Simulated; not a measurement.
Values are calculated unless marked as measured or tabulated.
Neutral nobelium, configuration [Rn] 5f14 7s2. Level of theory: non-relativistic Kohn-Sham, LDA (Slater exchange, Perdew-Wang correlation), spin-polarised, spherical densities, point nucleus; relativity is left out, which matters for an element this heavy (a radial shooting solver on a logarithmic mesh with Libxc functionals).

Unscreened Slater integrals over Kohn-Sham orbitals (hartree). They are taken over the spin-up orbitals.

integral,value
"F0(7s,7s)",0.20095
"F0(7s,5f)",0.26142
"G3(7s,5f)",0.0074732
"F0(7s,6p)",0.25258
"G1(7s,6p)",0.015118
"F0(7s,6s)",0.25517
"G0(7s,6s)",0.0084300
"F0(5f,5f)",0.93814
"F2(5f,5f)",0.46552
"F4(5f,5f)",0.30472
"F6(5f,5f)",0.22417
"F0(5f,6p)",0.63340
"F2(5f,6p)",0.24122
"G2(5f,6p)",0.12567
"G4(5f,6p)",0.096191
"F0(5f,6s)",0.69831
"G3(5f,6s)",0.14314
"F0(6p,6p)",0.53309
"F2(6p,6p)",0.29008
"F0(6p,6s)",0.56547
"G1(6p,6s)",0.38744
"F0(6s,6s)",0.60592

Timing: the run behind this took 0.32 s of wall time on one thread (processor not recorded).
